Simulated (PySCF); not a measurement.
## Substituent effects on chemical shifts

Parent skeleton `[CH3:1][CH:2]([OH:3])[CH:4]=[N:5][SiH3:6]`; one hydrogen on atom 4 is replaced by X. Hydrogens on one atom are averaged.

Level of theory: GFN2-xTB geometry, PBE0/pcSseg-1 with gauge-including orbitals, in PySCF 2.14 (no solvent model, one conformer, rapidly exchanging positions averaged, no relativistic terms).

References, each an isolated molecule treated in the same way: $^{13}$C and $^{29}$Si and $^{1}$H against TMS; $^{17}$O vs H2O; NH3 for $^{15}$N.

Task: Give δ (ppm) for X = CH2OH, allyl, CH2OCH3, nPr, ethynyl, cPr.

Result: 
| X | SMILES | C1 | C2 | O3 | C4 | N5 | Si6 | H(C1) | H(C2) | H(Si6) |
| --- | --- | --- | --- | --- | --- | --- | --- | --- | --- | --- |
| CH2OH | C[C@@H](O)/C(CO)=N/[SiH3] | 24.7 | 76.7 | 43.7 | 199.7 | 315.2 | -68.7 | 1.31 | 4.31 | 5.15 |
| allyl | C=CC/C(=N\[SiH3])[C@@H](C)O | 24.3 | 77.1 | 49.5 | 194.1 | 318.9 | -69.2 | 1.24 | 4.33 | 5.05 |
| CH2OCH3 | COC/C(=N\[SiH3])[C@H](C)O | 25.7 | 72.7 | 44.3 | 194.3 | 321.4 | -63.4 | 1.21 | 4.10 | 4.93 |
| nPr | CCC/C(=N/[SiH3])[C@H](C)O | 22.5 | 75.2 | 66.2 | 194.8 | 347.3 | -70.5 | 1.38 | 4.57 | 5.24 |
| ethynyl | C#C/C(=N\[SiH3])[C@@H](C)O | 26.0 | 78.1 | 43.1 | 176.5 | 351.1 | -60.8 | 1.37 | 4.52 | 5.09 |
| cPr | C[C@H](O)/C(=N\[SiH3])C1CC1 | 22.1 | 80.3 | 64.5 | 198.8 | 307.7 | -66.9 | 1.46 | 4.62 | 5.17 |

Task: Which position responds most, and to which substituents?

Result: N5: from 307.7 ppm with cPr to 351.1 ppm with ethynyl.

Experimental scales use liquid or dissolved standards, which lie at an offset from isolated H2O (liquid H2O: subtract about 36 ppm) and NH3 (liquid NH3: subtract about 20 ppm). Unscaled 15N shifts of sp2 nitrogen come out 20 to 40 ppm too high even then.

Time and hardware: 6 timed runs behind this (PBE0/pcSseg-1 NMR shielding; inputs of 17 to 24 atoms) took 49 s to 2.1 min of wall time each (median 68 s), on one thread of Arm Neoverse N1 or Arm Neoverse V2. The hosts were shared with other jobs, which can slow a run.
